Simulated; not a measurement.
The numbers below are computed, except where a source is named.
The astatine ion At77+, configuration [He] 2s2 2p4.

Code: a radial shooting solver on a logarithmic mesh with Libxc functionals. Model: scalar-relativistic Kohn-Sham, PBE, spin-unpolarised, spherical densities, point nucleus.

Energy parts (eV):
| part | energy |
|---|---|
| total | -366330.64 |
| kinetic | 443964.29 |
| electron-nucleus | -824550.67 |
| Hartree | 17903.51 |
| exchange-correlation | -3647.77 |

Orbitals (lengths in bohr, moments of r in powers of bohr; <r^-3> diverges for s and p1/2; r(max) is where P^2 peaks; r(90%) holds 90 % of the orbital's charge):
| orbital | occ. | eigenvalue (eV) | r(max) | r(90%) | <r^-3> |
|---|---|---|---|---|---|
| 1s | 2 | -104434.3 | 0.009283 | 0.0280 | - |
| 2s | 2 | -25111.29 | 0.05358 | 0.0975 | - |
| 2p | 4 | -22594.03 | 0.04469 | 0.0928 | 36250 |
| 3s | 0 | -10514.72 | 0.1427 | 0.217 | - |
| 3p | 0 | -9778.014 | 0.1408 | 0.219 | 10860 |

The highest occupied level is 2p at -22594 eV. Summed over all electrons, <r^2> = 0.02590 bohr^2, which gives a Langevin (diamagnetic) susceptibility term of -0.0205 x 10^-6 cm^3/mol.

The run behind this took 0.05 s on one thread (processor not recorded).
